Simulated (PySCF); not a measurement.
SMILES CO[Si](O)(O)O (CAM-B3LYP/def2-SVP optimised geometry):

```
12

C      1.154    -0.603     1.105
O      0.327    -0.869     0.000
Si    -1.313    -0.869     0.000
O     -2.031     0.611     0.000
O     -1.771    -1.617    -1.390
O     -1.774    -1.609     1.394
H      1.267     0.483     1.265
H      2.152    -1.025     0.914
H      0.753    -1.051     2.029
H     -2.152     1.025    -0.861
H     -1.183    -2.309    -1.711
H     -2.652    -1.397     1.725
```

Level of theory: CAM-B3LYP/def2-TZVP (PySCF).

Task: What are the frontier orbital energies and the dipole moment?

Result: HOMO-2 -10.68 eV, HOMO-1 -10.34 eV, HOMO -9.80 eV, LUMO 1.33 eV, LUMO+1 2.41 eV; dipole moment 0.34 D.

On the same geometry PySCF with PBE/def2-TZVP gives HOMO-2 -7.43 eV, HOMO-1 -7.16 eV, HOMO -6.67 eV, LUMO -0.36 eV, LUMO+1 0.75 eV; dipole moment 0.31 D.

Meta-Löwdin charges at CAM-B3LYP/def2-TZVP: C1 -0.10, O2 -0.64, Si3 1.63, O4 -0.77, O5 -0.77, O6 -0.77, H7 0.10, H8 0.12, H9 0.11, H10 0.36, H11 0.36, H12 0.36.
